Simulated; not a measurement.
Coulomb parameter of the 6d shell of the bohrium ion Bh3+ in the model configuration [Rn] 5f14 6d2.5 7p1.5, as a second difference U = [E(n + 0.5) + E(n - 0.5) - 2 E(n)] / (0.5)^2 with all orbitals relaxed. "Bare": the charge of the atom changes with n. "Screened": the 7p shell takes up the change at fixed total charge, which measures U(6d,6d) + U(7p,7p) - 2 U(6d,7p). Calculated with a radial shooting solver on a logarithmic mesh with Libxc functionals: Dirac Kohn-Sham, PBE, spin-unpolarised, spherical densities, finite nucleus; open shells are shared between the two j in proportion to 2j + 1; Fermi nuclear charge, rms radius 5.97 fm (estimated from 0.836 A^(1/3) + 0.57 fm).

case                   configuration  E - E(n) (eV)
start          [Rn] 5f14 6d2.5 7p1.5          0.000
bare +0.5        [Rn] 5f14 6d3 7p1.5        -16.138
bare -0.5        [Rn] 5f14 6d2 7p1.5         18.912
screened +0.5      [Rn] 5f14 6d3 7p1         -5.586
screened -0.5      [Rn] 5f14 6d2 7p2          5.904

U(bare) = 11.092 eV, U(screened by 7p) = 1.272 eV.

Run times: 5 timed runs behind this needed 0.31 s of wall time each, on one thread (processor not recorded).
